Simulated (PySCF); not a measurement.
## Working out the ionisation energy of At(2+)

At(2+) [Xe] 4f14 5d10 6s2 6p3 (4S) → At(3+) [Xe] 4f14 5d10 6s2 6p2 (3P). All numbers are calculated (PySCF 2.14, scalar relativity through the core potential, in def2-QZVPPD with the def2 core potential (60 electrons) (8s7p5d4f1g, 91 functions)). Frozen: 5s2 5p6 5d10. Energies in hartree (1 hartree = 27.21139 eV):

```tsv
part	At(2+) (lower)	At(3+) (upper)
UHF	-260.420013	-259.382648
CCSD correlation	-0.068291	-0.053227
(T)	-0.001686	-0.000886
```

What does Hartree-Fock give?

(-259.382648) − (-260.420013) = 1.037365 hartree = 28.228 eV.

What do CCSD and CCSD(T) give?

The CCSD correlation energies differ by 0.015064 hartree = 0.410 eV and the triples by 0.000800 hartree = 0.022 eV, so CCSD gives 28.638 eV and CCSD(T) 28.660 eV.

Reference: 26.58 ± 0.05 eV (semi-empirical (NIST evaluation); NIST Atomic Spectra Database, ionization energies), between the lowest levels; spin-orbit coupling is absent from the calculation.

What remains against the reference includes basis incompleteness, the frozen core and higher excitations.
